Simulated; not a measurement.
`[BH2][GaH][CH2]C`, charge 0, multiplicity 1.

Task: Give a relaxed structure at PBE0-D4/def2-TZVP. (Estimate.)

Result: the program gave:
Cartesian coordinates in Å:
```
B -2.139 0.876 -0.670
Ga -1.156 -0.616 0.378
C 0.817 -0.757 0.546
C 1.643 0.312 -0.157
H -2.477 1.906 -0.156
H -2.415 0.770 -1.832
H -1.980 -1.748 1.116
H 1.087 -1.758 0.189
H 1.035 -0.776 1.621
H 1.407 1.313 0.213
H 2.718 0.160 -0.014
H 1.460 0.319 -1.235
```
Point group Cs.
This is one stationary point; other conformers may exist.

Wall-clock time of a run on this molecule: PBE0-D4/def2-TZVP vibrational analysis, 5 min. It ran on 2 threads of Arm Neoverse V1. Shared host; development build.
